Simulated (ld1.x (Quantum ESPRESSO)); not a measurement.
revPBE PAW dataset for mendelevium, scalar-relativistic all-electron reference.

ld1.x (Quantum ESPRESSO) 7.5 was run on this input:

```
&input
   title='Md', zed=101., rel=1, dft='REVPBE', iswitch=3,
   config='[Rn] 5f12 6d1 7s1.5 7p0.5',
   nld=3, rlderiv=2.85, eminld=-7.0, emaxld=5.0, deld=0.02
 /
 &inputp
   pseudotype=3, lpaw=.true., tm=.true., lloc=-2, rcloc=1.70,
   nlcc=.true., new_core_ps=.true., rcore=1.80,
   which_augfun='BESSEL', rmatch_augfun=1.85,
   file_pseudopw='Md.UPF', file_wfcaegen='ae.wfc', file_wfcncgen='nc.wfc', file_beta='beta', file_chi='chi', file_wfcusgen='us.wfc'
 /
6
6S  1  0   2.00   0.00  2.05  2.20  0.0
7S  2  0   1.50   0.00  2.05  2.20  0.0
6P  2  1   6.00   0.00  2.05  2.50  0.0
7P  3  1   0.50   0.00  2.05  2.50  0.0
6D  3  2   1.00   0.00  2.20  2.60  0.0
6D  3  2   0.00   1.00  2.20  2.60  0.0
 &test
   configts(1)='6s2 6p6 6d1 7s1.5 7p0.5'
 /
```

Command:

```bash
ld1.x < Md.in > Md.out
```

Output (shortened: banner, matrices, multipoles, cross overlaps and the repeated all-electron block are left out):

```
Program LD1 v.7.5
     --------------------------- All-electron run ----------------------------

     Md
     scalar relativistic calculation

     atomic number is101.00
     dft =REVPBE   lsd =0 sic =0 latt =0  beta=0.20 tr2=1.0E-14
     Exchange-correlation= REVPBE
                           (   1   4   4   4   0   0   0)
     mesh =1299 r(mesh) = 100.47204 a.u. xmin = -7.00 dx = 0.01250
     1 Ry =  13.60569312 eV, c = 137.03599908

     n l     nl                  e(Ry)          e(Ha)          e(eV)
     1 0     1S 1( 2.00)    -10782.4354     -5391.2177   -146702.5078
     2 0     2S 1( 2.00)     -2092.3702     -1046.1851    -28468.1463
     2 1     2P 1( 6.00)     -1668.4866      -834.2433    -22700.9165
     3 0     3S 1( 2.00)      -543.7064      -271.8532     -7397.5030
     3 1     3P 1( 6.00)      -428.6750      -214.3375     -5832.4199
     4 0     4S 1( 2.00)      -145.9979       -72.9990     -1986.4028
     4 1     4P 1( 6.00)      -108.6430       -54.3215     -1478.1638
     3 2     3D 1(10.00)      -344.1711      -172.0855     -4682.6860
     5 0     5S 1( 2.00)       -33.9884       -16.9942      -462.4357
     5 1     5P 1( 6.00)       -21.9928       -10.9964      -299.2268
     4 2     4D 1(10.00)       -76.4358       -38.2179     -1039.9627
     6 0     6S 1( 2.00)        -4.9530        -2.4765       -67.3893
     5 2     5D 1(10.00)       -10.9044        -5.4522      -148.3622
     4 3     4F 1(14.00)       -44.0761       -22.0381      -599.6862
     6 1     6P 1( 6.00)        -2.1766        -1.0883       -29.6142
     5 3     5F 1(12.00)        -0.8305        -0.4152       -11.2994
     6 2     6D 1( 1.00)        -0.1541        -0.0770        -2.0964
     7 0     7S 1( 1.50)        -0.4023        -0.2012        -5.4740
     7 1     7P 1( 0.50)        -0.1071        -0.0535        -1.4567

     final scf error:  4.7E-15 reached in  28 iterations

     Etot =  -71308.740686 Ry,  -35654.370343 Ha, -970204.842763 eV

     Ekin =   88192.449338 Ry,   44096.224669 Ha, 1199919.401459 eV
     Encl = -184502.455157 Ry,  -92251.227579 Ha,-2510283.785312 eV
     Eh   =   26124.930258 Ry,   13062.465129 Ha,  355447.783951 eV
     Exc  =   -1123.665125 Ry,    -561.832562 Ha,  -15288.242861 eV

     normalization and overlap integrals

     s(1S/1S) =  1.000000  <r> =   0.0118  <r2> =    0.0002  r(max) =   0.0067
     s(2S/2S) =  1.000000  <r> =   0.0494  <r2> =    0.0029  r(max) =   0.0412
     s(2P/2P) =  1.000000  <r> =   0.0475  <r2> =    0.0028  r(max) =   0.0368
     s(3S/3S) =  1.000000  <r> =   0.1278  <r2> =    0.0188  r(max) =   0.1176
     s(3P/3P) =  1.000000  <r> =   0.1346  <r2> =    0.0211  r(max) =   0.1237
     s(4S/4S) =  1.000000  <r> =   0.2743  <r2> =    0.0849  r(max) =   0.2618
     s(4P/4P) =  1.000000  <r> =   0.3003  <r2> =    0.1023  r(max) =   0.2858
     s(3D/3D) =  1.000000  <r> =   0.1231  <r2> =    0.0177  r(max) =   0.1013
     s(5S/5S) =  1.000000  <r> =   0.5551  <r2> =    0.3444  r(max) =   0.5339
     s(5P/5P) =  1.000000  <r> =   0.6317  <r2> =    0.4478  r(max) =   0.5974
     s(4D/4D) =  1.000000  <r> =   0.3102  <r2> =    0.1105  r(max) =   0.2893
     s(6S/6S) =  1.000000  <r> =   1.2156  <r2> =    1.6518  r(max) =   1.1161
     s(5D/5D) =  1.000000  <r> =   0.7279  <r2> =    0.6015  r(max) =   0.6686
     s(4F/4F) =  1.000000  <r> =   0.2995  <r2> =    0.1040  r(max) =   0.2460
     s(6P/6P) =  1.000000  <r> =   1.5511  <r2> =    2.7163  r(max) =   1.3633
     s(5F/5F) =  1.000000  <r> =   1.0455  <r2> =    1.3386  r(max) =   0.7964
     s(6D/6D) =  1.000000  <r> =   3.1259  <r2> =   12.1821  r(max) =   2.1115
     s(7S/7S) =  1.000000  <r> =   3.5290  <r2> =   14.1490  r(max) =   2.9591
     s(7P/7P) =  1.000000  <r> =   5.7158  <r2> =   38.0553  r(max) =   4.5262

     ------------------------ End of All-electron run ------------------------

     --------------------- Generating PAW atomic setup --------------------

      Generating local potential from pseudized AE potential:
      Matching radius rcloc =   1.7000
      Enforcing V''(0)=0 (lloc=-2)

      Local pseudo, rcloc= 1.707 Estimated cut-off energy=    11.04 Ry

      Computing core charge for nlcc:

       r > 1.82 : true rho core
      Core charge pseudized with two Bessel functions
      Integrated core pseudo-charge :   9.28
      Wfc-us  6S rcutus= 2.192  Estimated cut-off energy=    11.98 Ry
      Wfc-us  7S rcutus= 2.192  Estimated cut-off energy=    24.22 Ry
      Wfc-us  6P rcutus= 2.484  Estimated cut-off energy=    13.95 Ry
      Wfc-us  7P rcutus= 2.484  Estimated cut-off energy=    25.73 Ry
      Wfc-us  6D rcutus= 2.611  Estimated cut-off energy=    16.55 Ry
      Wfc-us  6D rcutus= 2.611  Estimated cut-off energy=    22.36 Ry

     Required augmentation: BESSEL   radius:    1.850000
     Suggested rho cutoff for augmentation:  28.60 Ry

     Estimated PAW energy =-1185.370702 Ryd

     ------------------- End of pseudopotential generation -------------------

     Computing logarithmic derivative in   2.83247
     Computing logarithmic derivative in   2.83247
     Computing the partial wave expansion
     R is outside the sphere for l=    0 j= 0.00
     R is outside the sphere for l=    0 j= 0.00
     R is outside the sphere for l=    1 j= 0.00
     R is outside the sphere for l=    1 j= 0.00
     R is outside the sphere for l=    2 j= 0.00
     R is outside the sphere for l=    2 j= 0.00

     ---------------------- Testing the pseudopotential ----------------------

     Md
     scalar relativistic calculation

     atomic number is101.00   valence charge is 11.00
     dft = SLA  PW   REVX PBC   lsd =0 sic =0 latt =0  beta=0.20 tr2=1.0E-14
     mesh =1299 r(mesh) = 100.47204 xmin = -7.00 dx = 0.01250

     n l     nl             e AE (Ry)        e PS (Ry)    De AE-PS (Ry)
     1 0     6S   1( 2.00)       -4.95302       -4.95297       -0.00006
     2 1     6P   1( 6.00)       -2.17660       -2.17656       -0.00004
     3 2     6D   1( 1.00)       -0.15408       -0.15407       -0.00001
     2 0     7S   1( 1.50)       -0.40233       -0.40232       -0.00001
     3 1     7P   1( 0.50)       -0.10706       -0.10706       -0.00000

     eps = 6.5E-17  iter =  8

     Etot =  -71308.740686 Ry,  -35654.370343 Ha, -970204.842763 eV
     Etotps = -1185.370698 Ry,    -592.685349 Ha,  -16127.789956 eV

     Ekin =     206.382102 Ry,     103.191051 Ha,    2807.971549 eV
     Encl =    -324.940671 Ry,    -162.470335 Ha,   -4421.043051 eV
     Ehrt =      56.853183 Ry,      28.426592 Ha,     773.526963 eV
     Ecxc =   -1123.665313 Ry,    -561.832656 Ha,  -15288.245417 eV
     (Ecc =     -12.214255 Ry,      -6.107128 Ha,    -166.183406 eV)

     ---------------------- End of pseudopotential test ----------------------
```

Generation and configuration tests took about 3.1 s on one core of a shared server CPU.

Transferability test of the new file with ld1.x, input:

```
&input
   title='Md', zed=101., rel=1, dft='REVPBE', iswitch=2,
   config='[Rn] 5f12 6d1 7s1.5 7p0.5'
 /
 &test
   file_pseudo='Md.UPF', nconf=8,
   configts(1)='6s2 6p6 6d1 7s1.5 7p0.5',
   configts(2)='6s2 6p6 6d1 7s2 7p0',
   configts(3)='6s2 6p6 6d1 7s1 7p0',
   configts(4)='6s2 6p6 6d1 7s0 7p0',
   configts(5)='6s2 6p6 6d0 7s2 7p0',
   configts(6)='6s2 6p5 6d1 7s2 7p0',
   configts(7)='6s2 6p6 6d1 7s0 7p1',
   configts(8)='6s2 6p6 6d2 7s0 7p0'
 /
```

```bash
ld1.x < Md.test.in > Md.test.out
```

Pseudopotential blocks of its output, shortened (energy terms left out; the distinct warnings before each block abridged to one line each):

```
     ---------------------- Testing the pseudopotential ----------------------

     n l     nl             e AE (Ry)        e PS (Ry)    De AE-PS (Ry)
     1 0     6S   1( 2.00)       -4.95302       -4.95297       -0.00006
     2 1     6P   1( 6.00)       -2.17660       -2.17656       -0.00004
     3 2     6D   1( 1.00)       -0.15408       -0.15407       -0.00001
     2 0     7S   1( 1.50)       -0.40233       -0.40232       -0.00001
     3 1     7P   1( 0.50)       -0.10706       -0.10706       -0.00000

     eps = 6.4E-17  iter =  8

     Etot =  -71308.740686 Ry,  -35654.370343 Ha, -970204.842763 eV
     Etotps = -1185.370698 Ry,    -592.685349 Ha,  -16127.789956 eV

     ---------------------- End of pseudopotential test ----------------------

          ---------------------- Testing the pseudopotential ----------------------

     n l     nl             e AE (Ry)        e PS (Ry)    De AE-PS (Ry)
     1 0     6S   1( 2.00)       -4.88652       -4.88631       -0.00022
     2 1     6P   1( 6.00)       -2.11058       -2.10922       -0.00136
     3 2     6D   1( 1.00)       -0.10659       -0.10585       -0.00073
     2 0     7S   1( 2.00)       -0.36139       -0.36190        0.00052
     3 1     7P   1( 0.00)       -0.08010       -0.07991       -0.00019

     eps = 9.8E-15  iter = 16

     Etot =  -71308.884824 Ry,  -35654.442412 Ha, -970206.803862 eV
     Etotps = -1185.515115 Ry,    -592.757557 Ha,  -16129.754844 eV
     dEtot_ae =      -0.144138 Ry
     dEtot_ps =      -0.144417 Ry,   Delta E=       0.000279 Ry

     ---------------------- End of pseudopotential test ----------------------

          ---------------------- Testing the pseudopotential ----------------------

     n l     nl             e AE (Ry)        e PS (Ry)    De AE-PS (Ry)
     1 0     6S   1( 2.00)       -5.38010       -5.38187        0.00176
     2 1     6P   1( 6.00)       -2.60394       -2.60593        0.00199
     3 2     6D   1( 1.00)       -0.54461       -0.54569        0.00108
     2 0     7S   1( 1.00)       -0.77267       -0.77278        0.00011
     3 1     7P   1( 0.00)       -0.40903       -0.40946        0.00044

     eps = 1.1E-15  iter = 11

     Etot =  -71308.323584 Ry,  -35654.161792 Ha, -970199.167799 eV
     Etotps = -1184.953257 Ry,    -592.476629 Ha,  -16122.110384 eV
     dEtot_ae =       0.417102 Ry
     dEtot_ps =       0.417441 Ry,   Delta E=      -0.000339 Ry

     ---------------------- End of pseudopotential test ----------------------

          ---------------------- Testing the pseudopotential ----------------------

     n l     nl             e AE (Ry)        e PS (Ry)    De AE-PS (Ry)
     1 0     6S   1( 2.00)       -5.96505       -5.97744        0.01239  !
     2 1     6P   1( 6.00)       -3.18448       -3.19535        0.01088  !
     3 2     6D   1( 1.00)       -1.06085       -1.06647        0.00562  !
     2 0     7S   1( 0.00)       -1.24253       -1.24537        0.00284
     3 1     7P   1( 0.00)       -0.80164       -0.80383        0.00220

     eps = 6.8E-15  iter = 11

     Etot =  -71307.321862 Ry,  -35653.660931 Ha, -970185.538681 eV
     Etotps = -1183.950042 Ry,    -591.975021 Ha,  -16108.460940 eV
     dEtot_ae =       1.418824 Ry
     dEtot_ps =       1.420656 Ry,   Delta E=      -0.001833 Ry

     ---------------------- End of pseudopotential test ----------------------

          ---------------------- Testing the pseudopotential ----------------------

     n l     nl             e AE (Ry)        e PS (Ry)    De AE-PS (Ry)
     1 0     6S   1( 2.00)       -5.47771       -5.49617        0.01846  !
     2 1     6P   1( 6.00)       -2.69236       -2.70253        0.01017  !
     3 2     6D   1( 0.00)       -0.60049       -0.60324        0.00275
     2 0     7S   1( 2.00)       -0.81536       -0.81952        0.00416
     3 1     7P   1( 0.00)       -0.43235       -0.43213       -0.00023

     eps = 8.1E-15  iter = 16

     Etot =  -71308.544868 Ry,  -35654.272434 Ha, -970202.178517 eV
     Etotps = -1185.174829 Ry,    -592.587415 Ha,  -16125.125025 eV
     dEtot_ae =       0.195819 Ry
     dEtot_ps =       0.195869 Ry,   Delta E=      -0.000050 Ry

     ---------------------- End of pseudopotential test ----------------------

          Warning: n=1, l=0 expected 0 nodes, found 1
     ---------------------- Testing the pseudopotential ----------------------

     n l     nl             e AE (Ry)        e PS (Ry)    De AE-PS (Ry)
     1 0     6S   1( 2.00)       -5.68620       -5.74871        0.06251  !
     2 1     6P   1( 5.00)       -2.86462       -2.90419        0.03957  !
     3 2     6D   1( 1.00)       -0.69164       -0.70415        0.01251  !
     2 0     7S   1( 2.00)       -0.87238       -0.87893        0.00655  !
     3 1     7P   1( 0.00)       -0.45701       -0.45804        0.00103

     eps = 9.9E-15  iter = 24

     Etot =  -71306.415884 Ry,  -35653.207942 Ha, -970173.212222 eV
     Etotps = -1183.023638 Ry,    -591.511819 Ha,  -16095.856573 eV
     dEtot_ae =       2.324802 Ry
     dEtot_ps =       2.347060 Ry,   Delta E=      -0.022258 Ry

     ---------------------- End of pseudopotential test ----------------------

          ---------------------- Testing the pseudopotential ----------------------

     n l     nl             e AE (Ry)        e PS (Ry)    De AE-PS (Ry)
     1 0     6S   1( 2.00)       -5.51250       -5.51776        0.00526  !
     2 1     6P   1( 6.00)       -2.73329       -2.73906        0.00577  !
     3 2     6D   1( 1.00)       -0.63958       -0.64248        0.00290
     2 0     7S   1( 0.00)       -0.84871       -0.84948        0.00076
     3 1     7P   1( 1.00)       -0.47214       -0.47284        0.00070

     eps = 3.5E-15  iter = 13

     Etot =  -71307.952473 Ry,  -35653.976237 Ha, -970194.118578 eV
     Etotps = -1184.582502 Ry,    -592.291251 Ha,  -16117.066005 eV
     dEtot_ae =       0.788213 Ry
     dEtot_ps =       0.788196 Ry,   Delta E=       0.000017 Ry

     ---------------------- End of pseudopotential test ----------------------

          ---------------------- Testing the pseudopotential ----------------------

     n l     nl             e AE (Ry)        e PS (Ry)    De AE-PS (Ry)
     1 0     6S   1( 2.00)       -5.29642       -5.28757       -0.00884  !
     2 1     6P   1( 6.00)       -2.52784       -2.52347       -0.00437
     3 2     6D   1( 2.00)       -0.49763       -0.49699       -0.00063
     2 0     7S   1( 0.00)       -0.73651       -0.73544       -0.00106
     3 1     7P   1( 0.00)       -0.39015       -0.39053        0.00038

     eps = 3.0E-15  iter = 11

     Etot =  -71308.090329 Ry,  -35654.045165 Ha, -970195.994208 eV
     Etotps = -1184.720517 Ry,    -592.360258 Ha,  -16118.943785 eV
     dEtot_ae =       0.650357 Ry
     dEtot_ps =       0.650182 Ry,   Delta E=       0.000175 Ry

     ---------------------- End of pseudopotential test ----------------------
```
